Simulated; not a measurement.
Two members of one family (Series GeCl3X), computed with an electronic-structure code in the gas phase. The two geometries come from different levels. Binding counts from free atoms in the multiplicity of their measured ground term, without zero-point energy. The structures are stationary points that may keep the symmetry of their start.

First: Ge(OH)Cl3 (singlet, charge 0, PBE0-D4/def2-SVP geometry).

```csv
atom,x (Å),y (Å),z (Å)
Ge1,-0.215,-0.027,0.240
O2,1.388,-0.094,-0.453
H3,1.405,0.130,-1.392
Cl4,-1.528,-1.404,-0.724
Cl5,-1.052,1.925,0.044
Cl6,0.002,-0.531,2.285
```

```csv
level,HOMO (eV),LUMO (eV),gap (eV),binding per atom (eV)
PBE-D4/def2-SVP,-7.74,-2.48,5.26,3.33
PBE-D4/def2-TZVPD,-8.07,-2.91,5.16,3.34
r2SCAN-D4/def2-TZVP,-8.41,-2.53,5.88,3.30
B3LYP-D4/6-31G,-9.50,-2.87,6.63,2.76
ωB97M-V/def2-TZVP,-11.76,0.31,12.07,3.27
```

Second: GeMeCl3 (singlet, charge 0, r2SCAN-D4/def2-SVP geometry).

```xyz
8

Ge   -0.452    0.375   -0.552
C     0.628   -0.521    0.766
H     1.595   -0.789    0.317
H     0.108   -1.430    1.100
H     0.787    0.154    1.620
Cl   -2.383    0.886    0.244
Cl   -0.764   -0.869   -2.277
Cl    0.482    2.193   -1.217
```

Problem. Estimate the same table for the second.

Solution. 
```csv
level,HOMO (eV),LUMO (eV),gap (eV),binding per atom (eV)
PBE-D4/def2-SVP,-7.47,-1.93,5.55,3.49
PBE-D4/def2-TZVPD,-7.78,-2.38,5.40,3.49
r2SCAN-D4/def2-TZVP,-8.11,-2.01,6.10,3.46
B3LYP-D4/6-31G,-9.07,-2.09,6.99,3.18
ωB97M-V/def2-TZVP,-11.43,0.79,12.22,3.44
```

Timing: 18 timed runs behind this (inputs of 6 to 8 atoms) needed 1.4 to 73 s of wall time each (median 8.8 s), on 4 threads of Intel Xeon at 2.5 GHz or Intel Xeon at 2.7 GHz. Among them: PBE-D4/def2-SVP single point (2 runs, 6 to 8 atoms), 1.4 to 4.3 s each; PBE0-D4/def2-SVP relaxation (6 atoms), 53 s. Each time covers all that its run computed. The hosts were shared with other jobs. The program was a development build.
